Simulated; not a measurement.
Reactions of CH₈AlNSi, SMILES `NC[SiH2][AlH2]`.

Computed with an electronic-structure code on PBE0-D4/def2-TZVP structures; ΔE is electronic, products minus reactants. CCSD(T)/CBS adds triple-zeta CCSD(T) − MP2 to the extrapolated MP2 energy (def2 sets, frozen cores). This one scheme is used for every species. Double bonds are as drawn, so ΔE can hold a change between cis and trans. Functionals use def2-TZVPP. For Ga outer-core shells are correlated without core-valence functions, which leaves a few kJ/mol of doubt a bond. Scalar relativity is left out up to krypton. Each species was taken in one conformer, which may not be the lowest.

```json
{"reaction": "`NC[SiH2][AlH2]` + `B/C=C/O` → `B/C=C(\\O)CN` + `[AlH2][SiH3]`", "PBE0-D4 (kcal/mol)": "4.7", "MP2/CBS(def2) (kcal/mol)": "5.1", "r2SCAN-D4 (kcal/mol)": "4.4", "PBE-D4 (kcal/mol)": "4.9", "CCSD(T)/CBS(def2) (kcal/mol)": "4.6"}
{"reaction": "`NC[SiH2][AlH2]` + SiH₄ → `[AlH2][SiH2][SiH3]` + CH₃NH₂", "PBE0-D4 (kcal/mol)": "-9.2", "MP2/CBS(def2) (kcal/mol)": "-6.1", "r2SCAN-D4 (kcal/mol)": "-8.4", "PBE-D4 (kcal/mol)": "-9.4", "CCSD(T)/CBS(def2) (kcal/mol)": "-7.1"}
{"reaction": "`NC[SiH2][AlH2]` + PH₃ → `[AlH2][SiH2]P` + CH₃NH₂", "PBE0-D4 (kcal/mol)": "-10.9", "MP2/CBS(def2) (kcal/mol)": "-10.1", "r2SCAN-D4 (kcal/mol)": "-10.4", "PBE-D4 (kcal/mol)": "-10.7", "CCSD(T)/CBS(def2) (kcal/mol)": "-9.8"}
{"reaction": "`NC[SiH2][AlH2]` + `OCOC[SiH3]` → `[AlH2][SiH2]C[SiH3]` + `NCOCO`", "PBE0-D4 (kcal/mol)": "-18.2", "MP2/CBS(def2) (kcal/mol)": "-17.7", "r2SCAN-D4 (kcal/mol)": "-18.1", "PBE-D4 (kcal/mol)": "-17.2", "CCSD(T)/CBS(def2) (kcal/mol)": "-16.7"}
{"reaction": "`NC[SiH2][AlH2]` + `[OH][GaH2]` → `[AlH2][O][GaH2]` + `NC[SiH3]`", "PBE0-D4 (kcal/mol)": "-33.0", "MP2/CBS(def2) (kcal/mol)": "-39.6", "r2SCAN-D4 (kcal/mol)": "-36.5", "PBE-D4 (kcal/mol)": "-31.3", "CCSD(T)/CBS(def2) (kcal/mol)": "-37.1"}
```

Largest T1 diagnostic: 0.015, for `[OH][GaH2]`.

Wall-clock times of runs on species here (4 to 14 atoms): PBE-D4/def2-TZVPP single point (15 runs), 0.6 to 3.3 s each; r2SCAN-D4/def2-TZVPP single point (15 runs), 1.2 to 6.5 s each; PBE0-D4/def2-TZVP relaxation (15 runs), 2 to 61 s each; PBE0-D4/def2-TZVP vibrational analysis (10 runs), 8.5 s to 3.9 min each. They ran on 2 to 4 threads of various AMD EPYC, Arm Neoverse and Intel Xeon processors (where recorded). Some hosts were shared, and the program was a development build.
